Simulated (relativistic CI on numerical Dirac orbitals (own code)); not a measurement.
## Es⁷³⁺: computed level list

Computed by Dirac-Coulomb-Breit CI, orbitals from a KLI potential per configuration, QED by a radiative potential, unscaled Slater integrals (own radial code, finite nucleus).

Configuration list (outside the closed core [Ne]): 3s2 3p6 3d8, 3s2 3p5 3d9, 3s2 3p4 3d10, 3s 3p6 3d9, 3p6 3d10, 3s 3p5 3d10, 3s2 3p6 3d7 4s, 3s2 3p6 3d7 4p, 3s2 3p4 3d9 4s, 3s2 3p6 3d7 4d, 3s2 3p5 3d8 4s, 3s2 3p6 3d7 4f, 3s2 3p4 3d9 4p, 3s2 3p4 3d9 4d, 3s2 3p5 3d8 4p, 3s2 3p6 3d6 4s2, 3s 3p5 3d9 4s, 3s2 3p6 3d6 4s 4p, 3s2 3p5 3d8 4d, 3s 3p5 3d9 4p, 3s2 3p5 3d8 4f, 3s2 3p6 3d7 5s, 3s2 3p6 3d6 4s 4d, 3s 3p6 3d8 4s, 3s2 3p6 3d6 4p2, 3s2 3p5 3d7 4s2, 3s 3p5 3d9 4d, 3s2 3p6 3d7 5p, 3s2 3p6 3d6 4p 4d, 3p6 3d9 4s, 3s2 3p6 3d7 5d, 3s2 3p5 3d7 4s 4p, 3s 3p6 3d8 4p, 3s2 3p6 3d7 5f, 3s2 3p6 3d7 5g, 3p6 3d9 4p. Levels of other configurations are missing.

The lowest level is 3s2 3p6 3d8 3F_4, with 83 % of that term; Hund's rules for 3s2 3p6 3d8 give 3F with J = 4, in agreement.

| No. | Configuration | Term | J | E (Ry) | % | Landé g | Lifetime (s) | jj configuration (%) |
| --- | --- | --- | --- | --- | --- | --- | --- | --- |
| 1 | 3s2 3p6 3d8 | 3F | 4 | 0.000 | 83 | 1.186 |  | 3d5/2^4 (100) |
| 2 | 3s2 3p6 3d8 | 1D | 2 | 1.015 | 48 | 1.171 | 8.02e+00 | 3d5/2^4 (100) |
| 3 | 3s2 3p6 3d8 | 1S | 0 | 3.330 | 56 |  | 3.11e-02 | 3d5/2^4 (100) |
| 4 | 3s2 3p6 3d8 | 3F | 3 | 19.641 | 100 | 1.061 | 4.40e-09 | 3d3/2^3 3d5/2^5 (100) |
| 5 | 3s2 3p6 3d8 | 3P | 2 | 20.698 | 51 | 1.140 | 7.76e-09 | 3d3/2^3 3d5/2^5 (100) |
| 6 | 3s2 3p6 3d8 | 1G | 4 | 21.116 | 83 | 1.020 | 1.73e-08 | 3d3/2^3 3d5/2^5 (100) |
| 7 | 3s2 3p6 3d8 | 3P | 1 | 21.338 | 100 | 1.480 | 6.03e-09 | 3d3/2^3 3d5/2^5 (100) |
| 8 | 3s2 3p6 3d8 | 3F | 2 | 40.049 | 65 | 0.788 | 2.97e-09 | 3d3/2^2 3d5/2^6 (100) |
| 9 | 3s2 3p6 3d8 | 3P | 0 | 42.735 | 56 |  | 2.63e-09 | 3d3/2^2 3d5/2^6 (100) |
| 10 | 3s2 3p5 3d9 | 3F° | 4 | 59.406 | 100 | 1.228 | 6.10e-13 | 3p3/2^3 3d5/2^5 (100) |
| 11 | 3s2 3p5 3d9 | 1D° | 2 | 60.496 | 49 | 1.176 | 2.76e-13 | 3p3/2^3 3d5/2^5 (100) |
| 12 | 3s2 3p5 3d9 | 3D° | 3 | 62.216 | 74 | 1.228 | 1.40e-13 | 3p3/2^3 3d5/2^5 (99) |
| 13 | 3s2 3p5 3d9 | 1P° | 1 | 63.431 | 57 | 1.100 | 1.91e-13 | 3p3/2^3 3d5/2^5 (100) |
| 14 | 3s2 3p5 3d9 | 3D° | 2 | 80.642 | 54 | 1.053 | 2.05e-13 | 3p3/2^3 3d3/2^3 3d5/2^6 (100) |
| 15 | 3s2 3p5 3d9 | 3P° | 0 | 81.556 | 100 |  | 2.19e-13 | 3p3/2^3 3d3/2^3 3d5/2^6 (100) |
| 16 | 3s2 3p5 3d9 | 3F° | 3 | 81.627 | 55 | 1.033 | 2.07e-13 | 3p3/2^3 3d3/2^3 3d5/2^6 (99) |
| 17 | 3s2 3p5 3d9 | 3P° | 1 | 81.633 | 50 | 1.019 | 1.98e-13 | 3p3/2^3 3d3/2^3 3d5/2^6 (100) |
| 18 | 3s2 3p4 3d10 | 3P | 2 | 122.217 | 67 | 1.312 | 1.00e-13 | 3p3/2^2 (100) |
| 19 | 3s2 3p4 3d10 | 1S | 0 | 124.502 | 66 |  | 9.53e-14 | 3p3/2^2 (100) |
| 20 | 3s2 3p5 3d9 | 3P° | 2 | 163.001 | 48 | 1.272 | 1.66e-14 | 3p1/2 3p3/2^4 3d5/2^5 (100) |
| 21 | 3s2 3p5 3d9 | 3F° | 3 | 163.641 | 42 | 1.085 | 1.57e-14 | 3p1/2 3p3/2^4 3d5/2^5 (100) |
| 22 | 3s2 3p5 3d9 | 3F° | 2 | 180.925 | 74 | 0.741 | 3.43e-14 | 3p1/2 3p3/2^4 3d3/2^3 3d5/2^6 (100) |
| 23 | 3s2 3p5 3d9 | 3D° | 1 | 184.601 | 49 | 0.815 | 1.40e-14 | 3p1/2 3p3/2^4 3d3/2^3 3d5/2^6 (100) |
| 24 | 3s 3p6 3d9 | 3D | 3 | 190.774 | 100 | 1.310 | 1.54e-14 | 3s 3d5/2^5 (100) |
| 25 | 3s 3p6 3d9 | 1D | 2 | 192.103 | 54 | 1.057 | 1.55e-14 | 3s 3d5/2^5 (99) |
| 26 | 3s 3p6 3d9 | 3D | 1 | 210.788 | 100 | 0.478 | 1.58e-14 | 3s 3d3/2^3 3d5/2^6 (100) |
| 27 | 3s 3p6 3d9 | 3D | 2 | 211.358 | 54 | 1.070 | 1.81e-14 | 3s 3d3/2^3 3d5/2^6 (97) |
| 28 | 3s2 3p4 3d10 | 3P | 1 | 223.525 | 100 | 1.479 | 1.46e-14 | 3p1/2 3p3/2^3 (100) |
| 29 | 3s2 3p4 3d10 | 1D | 2 | 225.033 | 65 | 1.131 | 1.24e-14 | 3p1/2 3p3/2^3 (96) |
| 30 | 3s2 3p6 3d7 4s | 5F | 5 | 241.383 | 53 | 1.270 | 3.19e-11 | 3d5/2^3 4s (100) |
| 31 | 3s2 3p6 3d7 4s | 3F | 4 | 241.781 | 42 | 1.109 | 6.72e-12 | 3d5/2^3 4s (100) |
| 32 | 3s2 3p6 3d7 4s | 3P | 2 | 242.968 | 51 | 1.391 | 1.24e-11 | 3d5/2^3 4s (100) |
| 33 | 3s2 3p6 3d7 4s | 1P | 1 | 243.126 | 32 | 0.984 | 7.91e-12 | 3d5/2^3 4s (100) |
| 34 | 3s2 3p6 3d7 4s | 3D | 3 | 243.814 | 53 | 1.325 | 9.90e-12 | 3d5/2^3 4s (99) |
| 35 | 3s2 3p6 3d7 4s | 1D | 2 | 244.053 | 32 | 1.054 | 5.81e-12 | 3d5/2^3 4s (99) |
| 36 | 3s 3p5 3d10 | 3P° | 2 | 250.445 | 100 | 1.474 | 2.58e-14 | 3s 3p3/2^3 (100) |
| 37 | 3s2 3p6 3d7 4p | 3F° | 4 | 253.195 | 34 | 1.244 | 8.77e-12 | 3d5/2^3 4p1/2 (100) |
| 38 | 3s2 3p6 3d7 4p | 3G° | 5 | 253.349 | 36 | 1.136 | 1.10e-11 | 3d5/2^3 4p1/2 (100) |
| 39 | 3s 3p5 3d10 | 1P° | 1 | 254.353 | 64 | 1.158 | 1.17e-14 | 3s 3p3/2^3 (100) |
| 40 | 3s2 3p6 3d7 4p | 3P° | 1 | 254.705 | 30 | 1.323 | 7.74e-12 | 3d5/2^3 4p1/2 (100) |
| 41 | 3s2 3p6 3d7 4p | 3D° | 2 | 254.767 | 29 | 1.054 | 1.10e-11 | 3d5/2^3 4p1/2 (100) |
| 42 | 3s2 3p6 3d7 4p | 3P° | 2 | 255.574 | 28 | 1.280 | 6.11e-12 | 3d5/2^3 4p1/2 (99) |
| 43 | 3s2 3p6 3d7 4p | 3F° | 3 | 255.666 | 27 | 1.100 | 7.75e-12 | 3d5/2^3 4p1/2 (99) |
| 44 | 3s2 3p6 3d7 4s | 5F | 4 | 261.227 | 72 | 1.258 | 2.29e-11 | 3d3/2^3 3d5/2^4 4s (100) |
| 45 | 3s2 3p6 3d7 4s | 3F | 3 | 261.488 | 46 | 1.055 | 8.71e-12 | 3d3/2^3 3d5/2^4 4s (100) |
| 46 | 3s2 3p6 3d7 4s | 5F | 5 | 261.810 | 40 | 1.192 | 2.06e-11 | 3d3/2^3 3d5/2^4 4s (100) |
| 47 | 3s2 3p6 3d7 4s | 3F | 4 | 262.085 | 40 | 1.017 | 7.88e-12 | 3d3/2^3 3d5/2^4 4s (100) |
| 48 | 3s2 3p6 3d7 4s | 5P | 2 | 262.467 | 33 | 1.282 | 1.14e-11 | 3d3/2^3 3d5/2^4 4s (100) |
| 49 | 3s2 3p6 3d7 4s | 3D | 1 | 262.471 | 27 | 1.113 | 1.46e-11 | 3d3/2^3 3d5/2^4 4s (100) |
| 50 | 3s2 3p6 3d7 4s | 5P | 3 | 262.599 | 53 | 1.444 | 2.36e-11 | 3d3/2^3 3d5/2^4 4s (100) |
| 51 | 3s2 3p6 3d7 4s | 3H | 6 | 262.673 | 100 | 1.145 | 1.66e-11 | 3d3/2^3 3d5/2^4 4s (100) |
| 52 | 3s2 3p6 3d7 4s | 3P | 1 | 262.817 | 48 | 1.481 | 8.42e-12 | 3d3/2^3 3d5/2^4 4s (100) |
| 53 | 3s2 3p6 3d7 4s | 1H | 5 | 262.912 | 59 | 0.992 | 8.45e-12 | 3d3/2^3 3d5/2^4 4s (100) |
| 54 | 3s2 3p6 3d7 4s | 3P | 0 | 262.975 | 100 |  | 6.72e-12 | 3d3/2^3 3d5/2^4 4s (100) |
| 55 | 3s2 3p6 3d7 4s | 3P | 2 | 262.996 | 45 | 1.240 | 6.25e-12 | 3d3/2^3 3d5/2^4 4s (99) |
| 56 | 3s2 3p6 3d7 4s | 3F | 4 | 263.686 | 64 | 1.154 | 1.25e-11 | 3d3/2^3 3d5/2^4 4s (100) |
| 57 | 3s2 3p6 3d7 4s | 3F | 3 | 263.773 | 47 | 0.957 | 1.09e-11 | 3d3/2^3 3d5/2^4 4s (100) |
| 58 | 3s2 3p6 3d7 4s | 1F | 3 | 264.120 | 41 | 1.147 | 9.31e-12 | 3d3/2^3 3d5/2^4 4s (100) |
| 59 | 3s2 3p6 3d7 4s | 3F | 2 | 264.164 | 58 | 0.859 | 8.90e-12 | 3d3/2^3 3d5/2^4 4s (100) |
| 60 | 3s2 3p6 3d7 4s | 3D | 1 | 266.168 | 89 | 0.515 | 8.29e-12 | 3d3/2^3 3d5/2^4 4s (100) |
| 61 | 3s2 3p6 3d7 4s | 3D | 2 | 266.272 | 53 | 1.100 | 6.02e-12 | 3d3/2^3 3d5/2^4 4s (100) |
| 62 | 3s2 3p6 3d7 4p | 5F° | 3 | 273.090 | 30 | 1.212 | 7.33e-14 | 3d3/2^3 3d5/2^4 4p1/2 (100) |
| 63 | 3s2 3p6 3d7 4p | 5G° | 4 | 273.096 | 35 | 1.082 | 3.07e-13 | 3d3/2^3 3d5/2^4 4p1/2 (100) |
| 64 | 3s2 3p6 3d7 4p | 3I° | 5 | 273.661 | 28 | 1.056 | 3.50e-13 | 3d3/2^3 3d5/2^4 4p1/2 (100) |
| 65 | 3s2 3p6 3d7 4p | 5D° | 4 | 273.815 | 24 | 1.148 | 3.03e-14 | 3d3/2^3 3d5/2^4 4p1/2 (100) |
| 66 | 3s2 3p6 3d7 4p | 3F° | 2 | 274.214 | 31 | 0.969 | 1.90e-13 | 3d3/2^3 3d5/2^4 4p1/2 (100) |
| 67 | 3s2 3p6 3d7 4p | 3D° | 1 | 274.220 | 38 | 0.975 | 1.55e-13 | 3d3/2^3 3d5/2^4 4p1/2 (100) |
| 68 | 3s2 3p6 3d7 4p | 5P° | 2 | 274.324 | 21 | 1.437 | 4.06e-13 | 3d3/2^3 3d5/2^4 4p1/2 (99) |
| 69 | 3s2 3p6 3d7 4p | 3P° | 0 | 274.389 | 43 |  | 1.12e-11 | 3d3/2^3 3d5/2^4 4p1/2 (100) |
| 70 | 3s2 3p6 3d7 4p | 3I° | 6 | 274.468 | 39 | 1.033 | 1.22e-11 | 3d3/2^3 3d5/2^4 4p1/2 (100) |

Energies count from the lowest computed level; ° marks odd parity; lifetimes are radiative, by E1, M1, E2, M2 decay to levels of this space only. Filled j subshells are mostly left out of the jj labels.

The mean weight of the leading LS term, summed over parents, in these 70 levels is 56 %, and that of the leading jj configuration (from the same eigenvectors) 100 %, so jj coupling describes them better and the LS labels are nominal.

At this charge energies of transitions that change n are usually good to better than 1 %, and those within a shell (Δn = 0) to a few per cent.

LS names give the leading component of a level, which can be under half, so a name can repeat, a term be missing and a line seem to break the LS rules.

Timing: the run behind this took 13 s of wall time on one thread (processor not recorded).
